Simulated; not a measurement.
Results of a calculation; reference values are marked as such.
All-electron atom: the rutherfordium ion Rf100+ in [He] 2s2 (the NIST ground configuration).

Level of theory: scalar-relativistic Kohn-Sham, PBE, spin-polarised, spherical densities, point nucleus (a radial shooting solver on a logarithmic mesh with Libxc functionals).

Energy parts (hartree):
part                       energy
total                 -16313.4079
kinetic                24528.4108
electron-nucleus      -41053.7380
Hartree                  329.8075
exchange-correlation    -117.8881

Orbitals (lengths in bohr, moments of r in powers of bohr; r(90%) holds 90 % of the orbital's charge):
\begin{tabular}{lrrrrrr}
orbital & occ. & eigenvalue (hartree) & <r^2> & r(90%) & <1/r> & <r^4> \\ \hline
1s & 2 & -6376.257 & 0.0001784 & 0.0210 & 158.7 & 9.564e-08 \\
2s & 2 & -1631.254 & 0.002481 & 0.0715 & 38.66 & 0.00001083 \\
2p & 0 & -1387.302 & 0.002345 & 0.0715 & 29.46 & 0.00001084 \\
3s & 0 & -681.8520 & 0.01375 & 0.160 & 15.45 & 0.0002795 \\
\end{tabular}

The highest occupied level is 2s at -44389 eV. The density falls to 0.001 e/bohr^3 at r = 0.20 bohr. For comparison, the ionisation energy in NIST's Atomic Spectra Database is 44300 eV (theoretical). In exact Kohn-Sham theory the highest level is minus the ionisation energy, but local and semilocal functionals leave it too shallow, through self-interaction and a potential that decays too fast; potentials with the right tail come closer.

Beside tabulated values, note that scalar-relativistic runs lack spin-orbit coupling.

Cost: the calculation behind this needed 0.08 s of wall time on one thread (processor not recorded).
